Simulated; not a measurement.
nido-2,3-C2B4H8 (F for H, site c on C) (C₂H₇B₄F). The state is a singlet with charge 0. Geometry B3LYP-D4/def2-SVP; atoms count from 1.

```xyz
14

B    -1.3481    0.2748   -0.3350
B     1.2252   -0.6701    0.0133
B     0.0572   -0.2705   -1.2912
B     0.2944    0.8696   -0.0236
C    -0.8662    0.1568    1.1114
C     0.4322   -0.3676    1.2816
F     1.0332   -0.2098    2.4682
H    -1.3290    0.6789    1.9538
H    -2.3139    0.8473   -0.7463
H     2.4027   -0.8419   -0.0929
H     0.2683   -0.1786   -2.4634
H     0.7292    1.9793    0.0169
H    -1.1530   -0.8206   -1.0716
H     0.5678   -1.4476   -0.8211
```

Another isomer (singlet) lies 1.58 eV lower at PBE0-D4/def2-TZVP; other spin states weren't run for this one.

Question: Estimate the Mulliken populations from the PBE0/def2-TZVP orbitals of the program.

Answer: 
```
atom  charge (e)
  B1       -0.09
  B2       -0.16
  B3       -0.28
  B4       -0.06
  C5       -0.15
  C6        0.24
  F7       -0.17
  H8        0.14
  H9        0.04
 H10        0.04
 H11        0.04
 H12        0.06
 H13        0.18
 H14        0.18
```
Mulliken values depend strongly on the basis.

Question: And the Mayer bond orders between heavy atoms (over 0.3)?

Answer: B1–B3 0.57 (1.79 Å); B1–B4 0.52 (1.77 Å); B1–C5 1.05 (1.53 Å); B2–B3 0.55 (1.80 Å); B2–B4 0.54 (1.80 Å); B2–C6 1.08 (1.53 Å); B3–B4 0.67 (1.72 Å); B4–C5 0.56 (1.77 Å); B4–C6 0.45 (1.80 Å); C5–C6 1.24 (1.41 Å); C6–F7 1.05 (1.34 Å).
